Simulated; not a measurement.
Reactions of `[GaH2][NH]B1CS1`.

Calculated with an electronic-structure code (gas phase, PBE0-D4/def2-TZVP geometries, no zero-point term in ΔE). CBS: MP2 limit from def2 TZ/QZ plus the TZ coupled-cluster correction, frozen cores. This one scheme is used for every species, atoms too. No spin–orbit coupling; open shells (•) take unrestricted orbitals. Spin–orbit coupling would lower the free atoms: a little for B, C, S; clearly for Ga. def2 core potentials past Kr. For Ga, Te outer-core shells are correlated without core-valence functions, so the limit isn't a true one: a few kJ/mol of doubt a bond, and 10 to 20 or more in all where bonds break to atoms. Scalar relativity is left out up to krypton. One conformer a species, not always the lowest.

Problem. Order these by ΔE at CCSD(T)/CBS, lowest first. (An estimate is asked.)
A. `[GaH2][NH]B1CS1` + CH₃SH → `C[S][GaH2]` + `NB1CS1`
B. `[GaH2][NH]B1CS1` → B• + C• + Ga• + 5 H• + N• + S•
C. `[GaH2][NH]B1CS1` + `C=C` → `B1CS1` + `C=C[NH][GaH2]`
D. `[GaH2][NH]B1CS1` + H₂O → `OB1CS1` + `[NH2][GaH2]`
E. `[GaH2][NH]B1CS1` + `B1CN1` → `[GaH2][N]1BC1` + `NB1CS1`
F. `[GaH2][NH]B1CS1` + HCl → `ClB1CS1` + `[NH2][GaH2]`
G. `[GaH2][NH]B1CS1` + H₂Te → `[TeH]B1CS1` + `[NH2][GaH2]`

Solution. A (-10.2 kcal/mol), E (-2.9 kcal/mol), D (+0.8 kcal/mol), F (+7.6 kcal/mol), G (+9.7 kcal/mol), C (+33.4 kcal/mol), B (+833.8 kcal/mol).

Largest T1 diagnostic: 0.016, for `B1CS1`.

Wall-clock times of runs on species here: PBE0-D4/def2-TZVP vibrational analysis (15 runs), 0.8 s to 3.1 min each. They ran on 2 to 4 threads of various AMD EPYC, Arm Neoverse and Intel Xeon processors (where recorded), plus one NVIDIA H100 GPU for one of the runs. Some shared hosts and GPUs; development build.
